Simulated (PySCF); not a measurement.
## Input and output

[Pb(NC)2]2+ (singlet). PySCF 2.14.0, RKS M06-L, Pb def2-SVP with ECP60, N def2-SVP, C def2-SVP; non-relativistic Hamiltonian with scalar-relativistic core potentials where named; density fitting; no spin-orbit coupling. Purpose: level M06-L.

```python
mol = gto.M(atom='''
Pb     0.00000     0.00000    -0.66282
N      1.95845    -0.00000     0.62428
C      2.87986    -0.00000     1.35431
N     -1.95845     0.00000     0.62428
C     -2.87986     0.00000     1.35431''',
    basis={'Pb': 'def2-SVP', 'N': 'def2-SVP', 'C': 'def2-SVP'},
    ecp={'Pb': 'def2-SVP'},
    charge=2, spin=0)
mf = dft.RKS(mol, xc='M06L')
mf.grids.atom_grid = (75, 302)
mf = mf.density_fit()  # fitting sets: Pb def2-universal-JKFIT, N def2-universal-JKFIT, C def2-universal-JKFIT
mf.conv_tol = 1e-08; mf.max_cycle = 55
mf.kernel(dm0)  # dm0: converged density of the relaxed state
mf.nuc_grad_method().kernel()
```

Run from Python with OMP_NUM_THREADS=2; the lines above give its settings. Where DIIS fails, smearing, a level shift and second-order steps follow.
It took 49 s on 2 threads of Arm Neoverse N1, on a shared host, from an already converged density.

**Question.** Where do the frontier levels lie, over both spins?

**Answer.** HOMO -18.88 eV, LUMO -18.53 eV. The gap is small, and the closed shell wasn't tested for a lower spin-broken solution.

**Question.** What are the Mulliken charges and spins?

**Answer.** 
```csv
atom,charge (e),spin (e)
Pb1,1.650,0.000
N2,-0.275,0.000
C3,0.449,0.000
N4,-0.275,0.000
C5,0.449,0.000
```

**Question.** What forces act on the atoms (eV/Å)?

**Answer.** 
```
Pb   0.00  0.00 -0.25
N   -0.11  0.00 -0.13
C    0.33  0.00  0.26
N    0.11  0.00 -0.13
C   -0.33  0.00  0.26
```
Forces carry noise of the integration grid, about 0.01 to 0.03 eV/Å.

The geometry was relaxed with PBE0 (Pb def2-SVP with ECP60, N def2-SVP, C def2-SVP).
